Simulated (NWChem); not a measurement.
System: C3H6N2Si; SMILES C/N=C(\[SiH3])C#N

All runs: NWChem. Pople sets run with spherical d functions. STO-3G and 3-21G are far too small for this property and stand as cheap habits. All runs use the structure optimised with B3LYP/6-31G* (spherical d). Vertical excitations in the gas phase; the lowest state need not have the same character in each row.

| level | basis functions | lowest excitation, singlet (eV) | oscillator strength of that lowest state | lowest state with f > 0.02, singlet (eV) | orbital gap (eV) | relative time |
|---|---|---|---|---|---|---|
| PBE0/3-21G, TDA | 70 | 3.90 | 0.001 | 6.49 | 5.70 | 1 |
| PBE0/6-31G*, TDA | 100 | 3.93 | 0.000 | 6.41 | 5.77 | 3 |
| PBE0/6-31+G*, TDA | 124 | 3.92 | 0.000 | 6.31 | 5.72 | 5 |
| PBE0/def2-SVP, TDA | 118 | 3.87 | 0.000 | 6.40 | 5.70 | 2 |

Times are rough ratios from one shared machine.
